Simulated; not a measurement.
Reactions of C₃H₇NO (`CCC(N)=O`).

Calculated with an electronic-structure code (gas phase, PBE0-D4/def2-TZVP geometries, no zero-point term in ΔE). CBS: MP2 limit from def2 TZ/QZ plus the TZ coupled-cluster correction, frozen cores. This one scheme is used for every species. DFT in def2-TZVPP. For Ge outer-core shells are correlated without core-valence functions, which leaves a few kJ/mol of doubt a bond. Scalar relativity is left out up to krypton. Each species was taken in one conformer, which may not be the lowest.

```json
{"reaction": "`CCC(N)=O` + `[Cl][GeH3]` → `N[C](=O)[GeH2][Cl]` + `CC`", "CCSD(T)/CBS(def2) (kcal/mol)": "-1.6"}
{"reaction": "`CCC(N)=O` + `CCl` → `NC(=O)CCl` + `CC`", "CCSD(T)/CBS(def2) (kcal/mol)": "?"}
{"reaction": "`CCC(N)=O` + `B[SiH](F)F` → `CB[SiH](F)F` + `CC(N)=O`", "CCSD(T)/CBS(def2) (kcal/mol)": "-12.6"}
{"reaction": "`CCC(N)=O` + `OB(F)F` → `CCOB(F)F` + `NC=O`", "CCSD(T)/CBS(def2) (kcal/mol)": "15.7"}
{"reaction": "`CCC(N)=O` + `CCB(O)O` → `CCB(O)OC` + `CC(N)=O`", "CCSD(T)/CBS(def2) (kcal/mol)": "13.6"}
{"reaction": "`CCC(N)=O` + H₂S → `CCC(=O)S` + NH₃", "CCSD(T)/CBS(def2) (kcal/mol)": "?"}
```

**Question.** Fill in the missing values. (Best estimate.)

**Answer.** The calculation gave: `CCC(N)=O` + `CCl` → `NC(=O)CCl` + `CC`: +0.1 kcal/mol; `CCC(N)=O` + H₂S → `CCC(=O)S` + NH₃: +6.1 kcal/mol.

Largest T1 diagnostic: 0.016, for `NC=O`.

Wall times of runs on species here: CCSD(T)/def2-TZVPP single point (17 runs), 0.3 s to 6.7 min each. They ran on 2 to 4 threads of various AMD EPYC, Arm Neoverse and Intel Xeon processors (where recorded), plus one NVIDIA H100 GPU for one of the runs. Some shared hosts and GPUs; development build.
